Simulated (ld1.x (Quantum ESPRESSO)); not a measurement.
**Building the TM potential for Ni (Z = 28) (LDA (PZ), scalar-relativistic).**

```
Element                 : Ni (Z = 28)
Generator               : ld1.x (Quantum ESPRESSO) 7.5
Type                    : norm-conserving Troullier–Martins (Kleinman–Bylander form)
Functional              : LDA (PZ)
Relativity              : scalar-relativistic
Frozen core             : [Ar]
Valence charge          : 10
Reference configuration : 3d8 4s2 4p0
Partial waves           : 4s (bound): rc 2.15 bohr; 4p (bound, empty): rc 2.20 bohr; 3d (bound): rc 1.55 bohr
Local potential         : all-electron potential smoothed inside 2.00 bohr (lloc = -1)
Core correction         : none
```

(1) Does this generation succeed?

## Answers

(1) No. ld1.x (Quantum ESPRESSO) 7.5 stopped with "run_pseudo: Errors in PS-KS equation": the pseudo-atom solver did not find the valence states with the expected number of nodes, which is the usual sign of a ghost state.

Run time: the run behind this lasted 0.28 s of wall time on one thread (processor not recorded).
